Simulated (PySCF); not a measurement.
Isomers of C7H5Cl.

All values: PBE0/pcSseg-1 (PySCF) at GFN2-xTB geometries, gas phase, one conformer each.

Question: Rank by the lowest Hirshfeld charge on any atom, highest value first.
A. `C#CC1=C[C@@H](Cl)C=C1`
B. `C(CCl)#CC#CC=C`
C. `Clc1ccc2c(c1)C2`

Answer: C (-0.060 e), B (-0.072 e), A (-0.097 e).

Question: Rank by dipole moment, lowest first.
A. `C#CC1=C[C@@H](Cl)C=C1`
B. `C=CC#CC#CCCl`
C. `C#CC1=C(Cl)C=CC1`

Answer: A (1.70 D), C (2.09 D), B (2.34 D).

All values together:

```tsv
SMILES	μ (D)	HOMO (eV)	LUMO (eV)	lowest IAO charge (e)	highest IAO charge (e)	lowest Hirshfeld charge (e)	highest Hirshfeld charge (e)
C=CC#CC#CCCl	2.34	-6.91	-1.69	-0.275 (C)	+0.193 (H)	-0.072 (Cl)	+0.068 (H)
Clc1ccc2c(c1)C2	1.85	-6.89	-0.72	-0.253 (C)	+0.170 (H)	-0.060 (C)	+0.057 (H)
C#CC1=C[C@@H](Cl)C=C1	1.70	-6.78	-1.98	-0.219 (C)	+0.207 (H)	-0.097 (C)	+0.096 (H)
C#CC1=C(Cl)C=CC1	2.09	-6.36	-1.52	-0.267 (C)	+0.205 (H)	-0.107 (C)	+0.093 (H)
```

Run times: 4 timed runs behind this (PBE0/pcSseg-1 NMR shielding; inputs of 13 atoms) took 24 to 36 s of wall time each, on one thread of various Arm Neoverse processors (where recorded). Some hosts were shared with other jobs.
